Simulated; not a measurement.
The multiplicity was assumed; other spin states weren't computed.

Species: CpFe(C6H6) (charge 0, multiplicity 2).

Calculation: r2SCAN-D4/def2-SVP. No frequencies were computed at this level.

Input:
```yaml
crystal:
  periodic: [false, false, false]
  atoms:
    - { symbol: Fe, position_ang: [-0.052042, 0.028893, 0.113921] }
    - { symbol: C, position_ang: [1.266938, -0.027023, 2.089443] }
    - { symbol: H, position_ang: [2.343678, -0.03197, 2.120336] }
    - { symbol: C, position_ang: [0.444389, 1.103247, 2.174508] }
    - { symbol: H, position_ang: [0.76974, 2.126217, 2.25108] }
    - { symbol: C, position_ang: [-0.897863, 0.655498, 2.166996] }
    - { symbol: H, position_ang: [-1.766153, 1.279369, 2.311678] }
    - { symbol: C, position_ang: [-0.892754, -0.762477, 2.196559] }
    - { symbol: H, position_ang: [-1.758258, -1.394536, 2.296637] }
    - { symbol: C, position_ang: [0.438018, -1.183166, 2.113053] }
    - { symbol: H, position_ang: [0.787335, -2.200918, 2.155427] }
    - { symbol: C, position_ang: [1.321202, 0.031245, -1.55162] }
    - { symbol: H, position_ang: [2.400131, 0.007554, -1.478144] }
    - { symbol: C, position_ang: [0.665538, 1.244638, -1.837095] }
    - { symbol: H, position_ang: [1.230326, 2.161457, -1.915184] }
    - { symbol: C, position_ang: [-0.718585, 1.254539, -1.992117] }
    - { symbol: H, position_ang: [-1.236359, 2.183116, -2.184479] }
    - { symbol: C, position_ang: [-1.445579, 0.042039, -2.000795] }
    - { symbol: H, position_ang: [-2.507391, 0.062898, -2.199297] }
    - { symbol: C, position_ang: [-0.78558, -1.174785, -1.850256] }
    - { symbol: H, position_ang: [-1.327595, -2.104416, -1.937875] }
    - { symbol: C, position_ang: [0.591938, -1.183813, -1.556909] }
    - { symbol: H, position_ang: [1.120204, -2.12509, -1.486451] }
basis:
  gaussian: { orbitals: def2-svp }
hamiltonian:
  xc: r2scan
  dispersion: d4
relax:
  max_steps: 150
magnetization:
  spin_polarized: true
  initial_magnetization: 1
```

Output:

```
Functional definition: r2SCAN
2756 factors; their error is unknown
mean field evaluation 1: about -45934.0117 eV, gradient 6.2e1 eV
mean field evaluation 2: about -45579.4180 eV, gradient 2.2e2 eV
mean field evaluation 4: about -45831.8274 eV, gradient 1.8e2 eV
mean field evaluation 8: about -45953.3575 eV, gradient 1.2e0 eV
mean field evaluation 16: about -45953.2651 eV, gradient 2.4e-5 eV
mean field evaluation 32: about -45953.2393 eV, gradient 3.7e-1 eV
mean field evaluation 64: about -45953.2140 eV, gradient 6.7e-1 eV
mean field -45953.26505682 eV, -1688.7513425964 hartree, gradient 7.7e-7 eV, S^2 1.290991; 9 other end points of the search recorded, 0 dependent functions left out
reference -45953.26508342 eV, -1688.7513435737 hartree; 52, 51 occupied and 188, 189 virtual orbitals, 2756 factors
relax step   1: F+E_penalty+E_count = -45953.47901556 eV  Δ(F+E_penalty+E_count) = +0.000e0 eV  max|allowed force component| = 5.942e-1 eV/Å  Δτ_max = 0.0000 Å  (539 SCF iters, accepted)
these checks for a lower state are left out or cut short: starts, cluster_reference, orbital_swaps, neighbouring_geometries, increment
2756 factors; their error is unknown
mean field evaluation 96: about -45953.9654 eV, gradient 3.6e-1 eV
mean field -45953.85082685 eV, -1688.7728692480 hartree, gradient 6.0e-6 eV, S^2 1.091616; 0 other end points of the search recorded, 0 dependent functions left out
reference -45953.85085335 eV, -1688.7728702217 hartree; 52, 51 occupied and 188, 189 virtual orbitals, 2756 factors
relax step   2: F+E_penalty+E_count = -45954.06641562 eV  Δ(F+E_penalty+E_count) = -5.874e-1 eV  max|allowed force component| = 5.164e-1 eV/Å  Δτ_max = 0.1926 Å  (98 SCF iters, accepted)
these checks for a lower state are left out or cut short: starts, cluster_reference, orbital_swaps, neighbouring_geometries, increment
2756 factors; their error is unknown
mean field -45954.30203340 eV, -1688.7894507826 hartree, gradient 1.8e-5 eV, S^2 0.813127; 0 other end points of the search recorded, 0 dependent functions left out
reference -45954.30205986 eV, -1688.7894517552 hartree; 52, 51 occupied and 188, 189 virtual orbitals, 2756 factors
relax step   3: F+E_penalty+E_count = -45954.51887730 eV  Δ(F+E_penalty+E_count) = -4.525e-1 eV  max|allowed force component| = 3.641e-1 eV/Å  Δτ_max = 0.1917 Å  (103 SCF iters, accepted)
these checks for a lower state are left out or cut short: starts, cluster_reference, orbital_swaps, neighbouring_geometries, increment
2756 factors; their error is unknown
mean field evaluation 128: about -45954.4492 eV, gradient 5.0e-1 eV
mean field -45954.45640929 eV, -1688.7951239920 hartree, gradient 2.3e-5 eV, S^2 0.796413; 0 other end points of the search recorded, 0 dependent functions left out
reference -45954.45643595 eV, -1688.7951249719 hartree; 52, 51 occupied and 188, 189 virtual orbitals, 2756 factors
relax step   4: F+E_penalty+E_count = -45954.67637637 eV  Δ(F+E_penalty+E_count) = -1.575e-1 eV  max|allowed force component| = 3.069e-1 eV/Å  Δτ_max = 0.1950 Å  (67 SCF iters, accepted)
these checks for a lower state are left out or cut short: starts, cluster_reference, orbital_swaps, neighbouring_geometries, increment
2756 factors; their error is unknown
mean field -45954.41416387 eV, -1688.7935715017 hartree, gradient 1.6e-5 eV, S^2 0.796707; 0 other end points of the search recorded, 0 dependent functions left out
reference -45954.41419044 eV, -1688.7935724781 hartree; 52, 51 occupied and 188, 189 virtual orbitals, 2756 factors
relax step   5: F+E_penalty+E_count = -45954.63461465 eV  Δ(F+E_penalty+E_count) = +4.176e-2 eV  max|allowed force component| = 9.415e-1 eV/Å  Δτ_max = 0.2000 Å  (66 SCF iters, rejected (line search))
these checks for a lower state are left out or cut short: starts, cluster_reference, orbital_swaps, neighbouring_geometries, increment
2756 factors; their error is unknown
mean field evaluation 160: about -45954.4896 eV, gradient 3.4e-5 eV
mean field -45954.48960410 eV, -1688.7963438788 hartree, gradient 1.4e-5 eV, S^2 0.795625; 0 other end points of the search recorded, 0 dependent functions left out
reference -45954.48963106 eV, -1688.7963448696 hartree; 52, 51 occupied and 188, 189 virtual orbitals, 2756 factors
relax step   6: F+E_penalty+E_count = -45954.71003498 eV  Δ(F+E_penalty+E_count) = -3.366e-2 eV  max|allowed force component| = 9.185e-2 eV/Å  Δτ_max = 0.0975 Å  (70 SCF iters, accepted)
these checks for a lower state are left out or cut short: starts, cluster_reference, orbital_swaps, neighbouring_geometries, increment
2756 factors; their error is unknown
mean field -45954.50007940 eV, -1688.7967288389 hartree, gradient 1.7e-5 eV, S^2 0.794718; 0 other end points of the search recorded, 0 dependent functions left out
reference -45954.50010648 eV, -1688.7967298341 hartree; 52, 51 occupied and 188, 189 virtual orbitals, 2756 factors
relax step   7: F+E_penalty+E_count = -45954.72088661 eV  Δ(F+E_penalty+E_count) = -1.085e-2 eV  max|allowed force component| = 1.232e-1 eV/Å  Δτ_max = 0.0873 Å  (65 SCF iters, accepted)
these checks for a lower state are left out or cut short: starts, cluster_reference, orbital_swaps, neighbouring_geometries, increment
2756 factors; their error is unknown
mean field -45954.50186788 eV, -1688.7967945646 hartree, gradient 2.6e-5 eV, S^2 0.794878; 0 other end points of the search recorded, 0 dependent functions left out
reference -45954.50189498 eV, -1688.7967955604 hartree; 52, 51 occupied and 188, 189 virtual orbitals, 2756 factors
relax step   8: F+E_penalty+E_count = -45954.72259014 eV  Δ(F+E_penalty+E_count) = -1.704e-3 eV  max|allowed force component| = 3.130e-2 eV/Å  Δτ_max = 0.0275 Å  (60 SCF iters, accepted)
these checks for a lower state are left out or cut short: starts, cluster_reference, orbital_swaps, neighbouring_geometries, increment
2756 factors; their error is unknown
mean field -45954.50202812 eV, -1688.7968004533 hartree, gradient 2.0e-5 eV, S^2 0.795039; 0 other end points of the search recorded, 0 dependent functions left out
reference -45954.50205523 eV, -1688.7968014495 hartree; 52, 51 occupied and 188, 189 virtual orbitals, 2756 factors
relax step   9: F+E_penalty+E_count = -45954.72271034 eV  Δ(F+E_penalty+E_count) = -1.202e-4 eV  max|allowed force component| = 2.850e-2 eV/Å  Δτ_max = 0.0104 Å  (66 SCF iters, accepted)
these checks for a lower state are left out or cut short: starts, cluster_reference, orbital_swaps, neighbouring_geometries, increment
2756 factors; their error is unknown
mean field evaluation 192: about -45954.5020 eV, gradient 9.8e-2 eV
mean field -45954.50204555 eV, -1688.7968010939 hartree, gradient 2.4e-5 eV, S^2 0.794951; 0 other end points of the search recorded, 0 dependent functions left out
reference -45954.50207264 eV, -1688.7968020894 hartree; 52, 51 occupied and 188, 189 virtual orbitals, 2756 factors
relax step  10: F+E_penalty+E_count = -45954.72273473 eV  Δ(F+E_penalty+E_count) = -2.439e-5 eV  max|allowed force component| = 6.427e-3 eV/Å  Δτ_max = 0.0013 Å  (52 SCF iters, accepted)
2756 factors; their error is unknown
mean field evaluation 224: about -45954.2512 eV, gradient 2.2e0 eV
mean field -45954.50204555 eV, -1688.7968010939 hartree, gradient 2.4e-5 eV, S^2 0.794951; 9 other end points of the search recorded, 0 dependent functions left out
reference -45954.50207264 eV, -1688.7968020894 hartree; 52, 51 occupied and 188, 189 virtual orbitals, 2756 factors
Total energy: -45954.72276182 eV, -1688.8049122669 hartree
Atom 0 at    -0.000358     0.002723     0.020430 Å, force     0.000573     0.000702     0.006427 eV/Å
Atom 1 at     1.192871     0.028380     1.788529 Å, force    -0.000336    -0.003331     0.000854 eV/Å
Atom 2 at     2.284369     0.025705     1.792831 Å, force     0.000097     0.000786    -0.000660 eV/Å
Atom 3 at     0.361429     1.175917     1.836853 Å, force    -0.002802     0.002266     0.000059 eV/Å
Atom 4 at     0.688589     2.215709     1.835977 Å, force     0.000131    -0.000306    -0.000609 eV/Å
Atom 5 at    -0.986513     0.711105     1.746825 Å, force     0.001647     0.002366    -0.000169 eV/Å
Atom 6 at    -1.877332     1.342115     1.727275 Å, force    -0.000367     0.000367     0.000394 eV/Å
Atom 7 at    -0.987887    -0.728125     1.819537 Å, force     0.002056    -0.000558     0.000380 eV/Å
Atom 8 at    -1.870427    -1.368597     1.815869 Å, force     0.000199     0.000008    -0.000307 eV/Å
Atom 9 at     0.356523    -1.149729     1.817978 Å, force    -0.000052    -0.001599     0.000604 eV/Å
Atom 10 at     0.712830    -2.180755     1.825913 Å, force    -0.000768    -0.000159    -0.001048 eV/Å
Atom 11 at     1.418287    -0.023588    -1.495513 Å, force    -0.000309    -0.001388    -0.000806 eV/Å
Atom 12 at     2.507525    -0.052768    -1.401514 Å, force     0.000191     0.001141     0.000681 eV/Å
Atom 13 at     0.749228     1.224859    -1.574391 Å, force     0.000830     0.001717    -0.000820 eV/Å
Atom 14 at     1.314350     2.160326    -1.553505 Å, force     0.000384    -0.000357     0.000193 eV/Å
Atom 15 at    -0.664404     1.236160    -1.530932 Å, force    -0.001625     0.002408    -0.001884 eV/Å
Atom 16 at    -1.203186     2.185519    -1.462499 Å, force     0.000049     0.000255     0.000164 eV/Å
Atom 17 at    -1.398445     0.009882    -1.516392 Å, force    -0.000661     0.000798    -0.001668 eV/Å
Atom 18 at    -2.488727     0.039481    -1.434547 Å, force    -0.000646     0.000038     0.000486 eV/Å
Atom 19 at    -0.728602    -1.238511    -1.573229 Å, force     0.001565    -0.003825    -0.000968 eV/Å
Atom 20 at    -1.295167    -2.173086    -1.548554 Å, force     0.000862    -0.000193     0.000342 eV/Å
Atom 21 at     0.684348    -1.250669    -1.509298 Å, force    -0.000358    -0.000247    -0.001881 eV/Å
Atom 22 at     1.221976    -2.199537    -1.428226 Å, force    -0.000661    -0.000890     0.000236 eV/Å
Dipole moment:     0.004354    -0.008665    -0.187061 e Å
```

Cost: very roughly 30 core-minutes.
